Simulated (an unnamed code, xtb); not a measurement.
One start relaxed at several levels (xtb for GFN2-xTB, else the unnamed code in def2-TZVPD; no orbitals frozen; the unnamed code runs restricted): [BeH3]−, start shape: pyramidal, angles summing to 284°.

```xyz
4

Be     0.1639     0.3474     0.3656
H     -0.1144     0.7167    -0.8860
H     -0.9554    -0.3632     0.5168
H      0.9058    -0.7009     0.0035
```
Charge -1, spin multiplicity 1.

Bonds are judged by distance (1.2 times the sum of covalent radii, 1.32 for bridging hydrogen, 1.5 where pieces are held stiffly; atoms across a flat four-ring of two O, N, S or halogen bridges, and doubly bridged s-block atoms, are not joined).

```
level     first stationary point  lowering from it (kcal/mol)              final structure  point group  Be–H bonds (Å)  lowest mode (cm⁻¹)  rough cost (core-s, shared machine)
--------  ----------------------  ---------------------------  ---------------------------  -----------  --------------  ------------------  -----------------------------------
GFN2-xTB                 minimum                          0.0  same bonds, trigonal planar          D3h           1.388                 675                                    -
HF                       minimum                          0.0  same bonds, trigonal planar          D3h           1.435                 873                                    2
MP2                      minimum                          0.0  same bonds, trigonal planar          D3h           1.423                 838                                    7
CCSD(T)                  minimum                          0.0  same bonds, trigonal planar          D3h           1.426                 821                                   30
```
